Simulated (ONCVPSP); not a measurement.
**Building the ONCV potential for Tb (PBEsol, fully relativistic).**

```
Element                 : terbium (Tb)
Generator               : ONCVPSP 4.0.1
Type                    : optimised norm-conserving Vanderbilt (ONCV)
Functional              : PBEsol
Relativity              : fully relativistic
Frozen core             : [Kr] 4d10 4f8
Valence charge          : 11
Reference configuration : 5s2 5p6 5d1 6s2
Partial waves           : 5s+6s: rc 2.05 bohr, ncon 4, nbas 7, qcut 5.3 1/bohr, 3 projectors, debl 1.6 Ha; 5p: rc 1.70 bohr, ncon 4, nbas 7, qcut 4.4 1/bohr, 2 projectors, debl 1.7 Ha; 5d: rc 1.70 bohr, ncon 3, nbas 8, qcut 5.8 1/bohr, local; f scattering state at 0.21 Ha: rc 1.85 bohr, ncon 3, nbas 8, qcut 6.6 1/bohr, 2 projectors, debl 3.7 Ha
Local potential         : the d channel
Core correction         : polynomial model core, fcfact 0.65
```

Open shells are filled in proportion to 2j + 1.

All-electron outer shells of the reference configuration (PBEsol, scalar-relativistic, ld1.x):

```tsv
shell	level (eV)	outermost node (bohr)	outermost maximum (bohr)
5s	-51.30	0.64	1.18
5p	-27.90	0.69	1.33
4f	-9.00	–	0.55
6s	-4.22	1.57	3.32
5d	-2.44	0.77	1.94
```

Does this generation succeed?

No. ONCVPSP 4.0.1 stopped with "ERROR pspot: first pseudo wave function has node, program will stop": the optimised pseudo-wave of the first projector has a node, so the radial equation cannot be inverted for a potential. It happened in the f channel.

Cost: the ONCVPSP run behind this lasted 2.2 s of wall time on one thread (processor not recorded).
